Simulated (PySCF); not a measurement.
How exact exchange moves a shielding

Molecule: `[CH3][GeH2][BH2]`, CH7BGe.

Molfile (atoms numbered from 1):
```
CH7BGe
     RDKit          3D

 10  9  0  0  0  0  0  0  0  0999 V2000
    1.9000   -0.2137   -0.0342 B   0  0  0  0  0  0  0  0  0  0  0  0
    0.0491    0.6405   -0.3353 Ge  0  0  0  0  0  4  0  0  0  0  0  0
   -1.3290   -0.6344    0.2611 C   0  0  0  0  0  0  0  0  0  0  0  0
    2.3936   -0.9412   -0.8638 H   0  0  0  0  0  0  0  0  0  0  0  0
    2.5011   -0.0519    1.0020 H   0  0  0  0  0  0  0  0  0  0  0  0
   -0.2158    0.9700   -1.8215 H   0  0  0  0  0  0  0  0  0  0  0  0
   -0.1373    1.9488    0.4657 H   0  0  0  0  0  0  0  0  0  0  0  0
   -1.2076   -0.8640    1.3292 H   0  0  0  0  0  0  0  0  0  0  0  0
   -1.2696   -1.5703   -0.3120 H   0  0  0  0  0  0  0  0  0  0  0  0
   -2.3237   -0.1921    0.1089 H   0  0  0  0  0  0  0  0  0  0  0  0
  1  2  1  0
  2  3  1  0
  1  4  1  0
  1  5  1  0
  2  6  1  0
  2  7  1  0
  3  8  1  0
  3  9  1  0
  3 10  1  0
M  END
```

GIAO shieldings (ppm, equivalent atoms averaged) in PySCF on the PBE0-D3(BJ)/def2-SVP geometry, basis pcSseg-2, gas phase, non-relativistic:

| functional | exact exchange (%) | σ(B1) | σ(Ge2) | σ(C3) |
| --- | --- | --- | --- | --- |
| BLYP | 0 | -39.3 | 1477.6 | 184.4 |
| BP86 | 0 | -35.6 | 1500.1 | 188.2 |
| PBE | 0 | -39.6 | 1510.0 | 189.1 |
| B3LYP | 20 | -32.1 | 1527.4 | 189.5 |
| mPW1PW91 | 25 | -27.5 | 1562.2 | 193.8 |
| BHandHLYP | 50 | -21.0 | 1595.4 | 195.5 |
| HF | 100 | 1.1 | 1697.7 | 203.0 |

Problem. Fit each shielding as a line in the percentage of exact exchange.

Solution. σ(B1) = -38.5 + 0.39 x (rms 1.6 ppm); σ(Ge2) = 1496.7 + 2.02 x (rms 11.2 ppm); σ(C3) = 187.5 + 0.16 x (rms 1.7 ppm). The functionals also differ in their semilocal parts, which the line can't hold; Hartree–Fock has no correlation at all.

Problem. What does the line predict for PBE0 (25 %), and what does the run give?

Solution. σ(B1): -28.8 predicted, -29.4 computed; σ(Ge2): 1547.2 predicted, 1569.7 computed; σ(C3): 191.5 predicted, 194.9 computed ppm.

Time and hardware: 8 timed runs behind this (inputs of 10 atoms) took 12 to 28 s of wall time each (median 22 s), on one thread of Arm Neoverse V1 or Arm Neoverse V2. Among them: HF/pcSseg-2 NMR shielding, 12 s; B3LYP/pcSseg-2 NMR shielding, 19 s; PBE0/pcSseg-2 NMR shielding, 20 s; BHandHLYP/pcSseg-2 NMR shielding, 24 s; BP86/pcSseg-2 NMR shielding, 28 s; PBE/pcSseg-2 NMR shielding, 28 s. Each time covers all that its run computed. The hosts were shared, so the times are rough.
